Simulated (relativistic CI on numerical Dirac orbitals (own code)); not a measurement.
Radial parameters of Rg XXIII

Calculated at this level of theory: Dirac-Coulomb-Breit CI, separate exchange-only KLI orbitals for each configuration, a model potential for QED, unscaled Slater integrals (own radial code, finite nucleus).

Slater integrals F^k, G^k are unscaled and averaged over j, outside the closed core [Xe] 4f14 5d10; ζ comes from projecting the Hamiltonian with its Breit term on Σ l·s of the shell.

- 5f⁸6s²6p: F^2(5f,5f) = 158140, F^4(5f,5f) = 107230, F^6(5f,5f) = 80513, ζ(5f) = 15533, F^2(5f,6p) = 101040, G^2(5f,6p) = 44286, G^4(5f,6p) = 37411, ζ(6p) = 355800 cm⁻¹; <r>(5f) = 0.6472, <r^2>(5f) = 0.4771, <r>(6p) = 0.962, <r^2>(6p) = 1.03 (bohr units).
- 5f¹⁰6s: F^2(5f,5f) = 156770, F^4(5f,5f) = 106240, F^6(5f,5f) = 79732, ζ(5f) = 14939, G^3(5f,6s) = 61692 cm⁻¹; <r>(5f) = 0.6533, <r^2>(5f) = 0.4861, <r>(6s) = 0.855, <r^2>(6s) = 0.81 (bohr units).
- 5f⁸6s²7s: F^2(5f,5f) = 158730, F^4(5f,5f) = 107680, F^6(5f,5f) = 80877, ζ(5f) = 15495, G^3(5f,7s) = 12388 cm⁻¹; <r>(5f) = 0.6451, <r^2>(5f) = 0.4739, <r>(7s) = 1.406, <r^2>(7s) = 2.185 (bohr units).

Averages of the first 4 configurations, taken without configuration mixing, which lowers the lowest level and can move excited configurations by several eV; other configurations of the list can lie among them:

```
Configuration  Parity  States  Average energy above the lowest level (eV)
     5f⁸6s²6p     odd   18018                                        68.8
       5f¹⁰6s    even    2002                                        40.8
     5f⁸6s²7s    even    6006                                       217.6
     5f⁸6s²8s    even    6006                                       330.1
```

Timing: the run behind this took 3.1 s (wall time) on one thread (processor not recorded).
